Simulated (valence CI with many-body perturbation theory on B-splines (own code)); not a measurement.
**Ts36+: E2, M1 decay**

Level of theory: relativistic CI+MBPT: three valence electrons over a frozen Dirac-Fock core [Xe] 4f14 5d10, radial functions for each j: 8 s, 8 p, 9 d, 9 f, 6 g, 3 h, 2 i, with the one-electron correlation potential Σ1, the two-electron term Σ2, the three-electron term Σ3, Breit, model QED; selected CI, second order for the rest (own B-spline code, finite nucleus).

No measured spectrum was set against this ion. As an estimate, large intervals hold to a few tenths of a per cent, small ones and those within an open d or f shell to about a per cent. The start configuration was taken from a lighter ion of the sequence.

Lines 51 to 100 of 120 in falling wavelength, among levels below 469280 cm⁻¹, chosen from the decays that carry over 1 % of a level's rate. Wavelengths and rates use the calculated energies. Electric multipoles are in the length gauge, E1 and E2 with the static RPA response of the core. S is in atomic units (e²a₀⁴ for E2 and M2, e²a₀⁶ for E3), for M1 in squared Bohr magnetons. Weak lines are less certain than strong ones. Lines between different terms over intervals too small for the method are left out, as are lines whose strength nearly cancels.

Levels are named by their leading jj configuration (3d3/2^4 stands for four electrons in 3d with j = 3/2), which in mixed levels can hold well under half, so a name can repeat and another be missing. Letters in brackets count levels of one name in rising energy.

```csv
λ vac (Å),Upper,Lower,Type,A (s⁻¹),S (a.u.)
1070,(5f5/2 5f7/2^2) J=1/2,(5f5/2^2 5f7/2) J=3/2 [b],M1,1.33e+04,1.20e+00
1068,(5f5/2 5f7/2^2) J=1/2,(5f5/2^2 5f7/2) J=1/2,M1,1.67e+03,1.51e-01
1055,(5f5/2 5f7/2^2) J=7/2 [a],(5f5/2^2 5f7/2) J=7/2 [a],M1,5.33e+03,1.86e+00
1054,(5f5/2 5f7/2^2) J=5/2 [c],(5f5/2 5f7/2^2) J=3/2 [a],M1,2.88e+02,7.51e-02
1051,(5f5/2 5f7/2^2) J=5/2 [a],(5f5/2^2 5f7/2) J=7/2 [b],M1,2.78e+03,7.16e-01
1047,(5f5/2 5f7/2^2) J=9/2 [b],(5f5/2^2 5f7/2) J=7/2 [b],M1,1.66e+04,7.07e+00
1046,(5f5/2 5f7/2^2) J=15/2,(5f5/2^2 5f7/2) J=13/2,M1,8.38e+03,5.70e+00
1045,(5f5/2 5f7/2^2) J=13/2 [b],(5f5/2^2 5f7/2) J=11/2 [b],M1,3.95e+03,2.34e+00
1041,(5f5/2 5f7/2^2) J=11/2 [a],(5f5/2^2 5f7/2) J=13/2,M1,1.10e+03,5.54e-01
1027,(5f5/2 5f7/2^2) J=7/2 [a],(5f5/2^2 5f7/2) J=5/2 [a],M1,1.60e+04,5.14e+00
999.9,(5f5/2 5f7/2^2) J=3/2 [a],(5f5/2^2 5f7/2) J=3/2 [a],M1,2.12e+04,3.14e+00
992.9,(5f5/2 5f7/2^2) J=3/2 [a],(5f5/2^2 5f7/2) J=5/2 [a],M1,3.13e+03,4.55e-01
976.5,(5f5/2 5f7/2^2) J=3/2 [b],(5f5/2^2 5f7/2) J=3/2 [b],M1,6.92e+03,9.56e-01
976.0,(5f5/2 5f7/2^2) J=9/2 [a],(5f5/2^2 5f7/2) J=9/2 [a],M1,1.85e+04,6.37e+00
975.3,(5f5/2 5f7/2^2) J=3/2 [b],(5f5/2^2 5f7/2) J=1/2,M1,1.39e+04,1.91e+00
974.3,(5f7/2^3) J=9/2,(5f5/2 5f7/2^2) J=7/2 [a],M1,1.40e+04,4.81e+00
972.8,(5f5/2 5f7/2^2) J=13/2 [a],(5f5/2^2 5f7/2) J=11/2 [a],M1,3.10e+04,1.48e+01
968.5,(5f5/2 5f7/2^2) J=3/2 [b],(5f5/2^2 5f7/2) J=5/2 [b],M1,3.98e+03,5.37e-01
944.9,(5f5/2^2 5f7/2) J=9/2 [a],(5f5/2^3) J=9/2,M1,1.27e+04,3.97e+00
939.1,(5f5/2 5f7/2^2) J=13/2 [b],(5f5/2^2 5f7/2) J=15/2,M1,1.30e+03,5.61e-01
927.3,(5f5/2 5f7/2^2) J=5/2 [b],(5f5/2^2 5f7/2) J=3/2 [b],M1,6.48e+03,1.15e+00
926.3,(5f5/2 5f7/2^2) J=7/2 [a],(5f5/2^2 5f7/2) J=9/2 [a],M1,4.07e+02,9.60e-02
924.7,(5f7/2^3) J=9/2,(5f5/2 5f7/2^2) J=9/2 [a],M1,1.43e+04,4.19e+00
924.6,(5f5/2 5f7/2^2) J=11/2 [a],(5f5/2^2 5f7/2) J=9/2 [a],M1,1.06e+04,3.73e+00
923.8,(5f5/2 5f7/2^2) J=5/2 [a],(5f5/2^2 5f7/2) J=7/2 [a],M1,4.32e+03,7.57e-01
920.9,(5f5/2 5f7/2^2) J=9/2 [b],(5f5/2^2 5f7/2) J=7/2 [a],M1,2.32e+03,6.73e-01
920.1,(5f5/2 5f7/2^2) J=5/2 [b],(5f5/2^2 5f7/2) J=5/2 [b],M1,1.43e+04,2.48e+00
907.4,(5f5/2 5f7/2^2) J=5/2 [a],(5f5/2^2 5f7/2) J=3/2 [a],M1,5.76e+03,9.57e-01
903.9,(5f5/2^2 5f7/2) J=5/2 [b],(5f5/2^3) J=3/2,M1,5.52e+03,9.07e-01
903.9,(5f7/2^3) J=15/2,(5f5/2 5f7/2^2) J=13/2 [a],M1,2.49e+04,1.09e+01
901.7,(5f5/2 5f7/2^2) J=5/2 [a],(5f5/2^2 5f7/2) J=5/2 [a],M1,1.93e+03,3.15e-01
900.8,(5f5/2 5f7/2^2) J=17/2,(5f5/2^2 5f7/2) J=15/2,M1,8.48e+03,4.14e+00
898.1,(5f5/2^2 5f7/2) J=1/2,(5f5/2^3) J=3/2,M1,9.74e+03,5.23e-01
897.1,(5f5/2^2 5f7/2) J=3/2 [b],(5f5/2^3) J=3/2,M1,1.55e+02,1.66e-02
888.9,(5f5/2 5f7/2^2) J=5/2 [c],(5f5/2^2 5f7/2) J=7/2 [c],M1,1.16e+04,1.81e+00
879.2,(5f5/2 5f7/2^2) J=9/2 [c],(5f5/2^2 5f7/2) J=9/2 [b],M1,3.73e+03,9.40e-01
855.9,(5f5/2 5f7/2^2) J=5/2 [b],(5f5/2^2 5f7/2) J=7/2 [b],M1,5.52e+03,7.70e-01
853.6,(5f5/2 5f7/2^2) J=7/2 [b],(5f5/2^2 5f7/2) J=5/2 [b],M1,1.29e+04,2.39e+00
851.1,(5f5/2 5f7/2^2) J=1/2,(5f5/2^2 5f7/2) J=3/2 [a],M1,1.20e+03,5.47e-02
848.0,(5f5/2^2 5f7/2) J=13/2,(5f5/2^3) J=9/2,E2,3.13e+00,1.72e-02
844.6,(5f5/2 5f7/2^2) J=11/2 [b],(5f5/2^2 5f7/2) J=13/2,M1,1.41e+03,3.78e-01
843.7,(5f5/2 5f7/2^2) J=9/2 [a],(5f5/2^2 5f7/2) J=11/2 [a],M1,3.06e+03,6.82e-01
840.0,(5f5/2^2 5f7/2) J=7/2 [a],(5f5/2^3) J=9/2,M1,3.09e+03,5.43e-01
823.3,(5f5/2 5f7/2^2) J=13/2 [b],(5f5/2^2 5f7/2) J=13/2,M1,3.92e+03,1.14e+00
807.7,(5f5/2 5f7/2^2) J=7/2 [c],(5f5/2^2 5f7/2) J=9/2 [b],M1,8.11e+03,1.27e+00
805.0,(5f5/2 5f7/2^2) J=11/2 [a],(5f5/2^2 5f7/2) J=11/2 [a],M1,3.73e+03,8.65e-01
800.2,(5f5/2 5f7/2^2) J=9/2 [c],(5f5/2^2 5f7/2) J=11/2 [b],M1,4.96e+03,9.42e-01
798.1,(5f5/2 5f7/2^2) J=7/2 [b],(5f5/2^2 5f7/2) J=7/2 [b],M1,1.32e+03,1.99e-01
786.7,(5f5/2 5f7/2^2) J=3/2 [b],(5f5/2^2 5f7/2) J=5/2 [a],M1,4.72e+03,3.41e-01
769.8,(5f5/2 5f7/2^2) J=5/2 [b],(5f5/2^2 5f7/2) J=7/2 [a],M1,4.52e+03,4.59e-01
```

Cost: the run behind this needed 2.7 min of wall time on one thread of Arm Neoverse V1. The host was shared, so the time is rough.
